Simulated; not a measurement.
Reactions of CH8N2Si2, SMILES `C=N[SiH](N)[SiH3]`.

Program: an electronic-structure code. Geometries: PBE0-D4/def2-TZVP. ΔE: electronic, gas phase. CCSD(T)/CBS is the MP2 limit (def2-TZVPP, def2-QZVPP) plus CCSD(T) − MP2 in def2-TZVPP, frozen cores. This one scheme is used for every species. Double bonds are as drawn, so ΔE can hold a change between cis and trans. DFT in def2-TZVPP. Elements past krypton have def2 core potentials. For Br, Se, Sn, Te outer-core shells are correlated without core-valence functions, which leaves a few kJ/mol of doubt a bond. Scalar relativity is left out up to krypton. One conformer a species, not always the lowest.

```csv
reaction,MP2/CBS(def2) (eV),PBE0-D4 (eV),CCSD(T)/CBS(def2) (eV)
`C=N[SiH](N)[SiH3]` + `O/C=C/[SiH2]O` → `O[SiH2]/C=C/[SiH3]` + `C=N[SiH](N)O`,-1.83,-1.45,-1.74
`C=N[SiH](N)[SiH3]` + `CCl` → `N[SiH]([SiH3])CCl` + `C=N`,0.53,0.50,0.50
`C=N[SiH](N)[SiH3]` + `CSC(O)O` → `CS[SiH](N)[SiH3]` + `C=NC(O)O`,-0.42,-0.50,-0.43
`C=N[SiH](N)[SiH3]` + `C=CBr` → `C=C([SiH3])Br` + `C=N[SiH2]N`,-0.20,0.02,-0.12
`C=N[SiH](N)[SiH3]` + `C=NCS` → `C=NCS[SiH3]` + `C=N[SiH2]N`,-0.76,-0.57,-0.66
`C=N[SiH](N)[SiH3]` + `ClC[TeH]` → `[SiH3][Te]CCl` + `C=N[SiH2]N`,-0.80,-0.59,-0.67
`C=N[SiH](N)[SiH3]` + `[NH2][SnH]([OH])[F]` → `[NH2][SnH]([F])[O][SiH3]` + `C=N[SiH2]N`,-1.19,-0.90,-1.12
`C=N[SiH](N)[SiH3]` + `CC[SeH]` → `[SiH3]CC[SeH]` + `C=N[SiH2]N`,-0.02,0.15,0.04
`C=N[SiH](N)[SiH3]` + `N=C[SeH]` → `[SiH3]/N=C\[SeH]` + `C=N[SiH2]N`,-0.62,-0.39,-0.52
`C=N[SiH](N)[SiH3]` + CH₃SH → `CS[SiH](N)[SiH3]` + `C=N`,-0.27,-0.30,-0.26
```

Largest T1 diagnostic: 0.014, for `[NH2][SnH]([OH])[F]`.

Wall-clock times of runs on species here (5 to 14 atoms): PBE0-D4/def2-TZVPP single point (24 runs), 0.35 to 5.5 s each on 2 to 4 threads, plus one NVIDIA H100 GPU for one of the runs; CCSD(T)/def2-TZVPP single point (24 runs), 1.4 s to 4.3 min each on 2 to 4 threads, plus one NVIDIA H100 GPU for 2 of the runs. They ran on various AMD EPYC, Arm Neoverse and Intel Xeon processors (where recorded). Some hosts and some GPUs were shared, and the program was a development build.
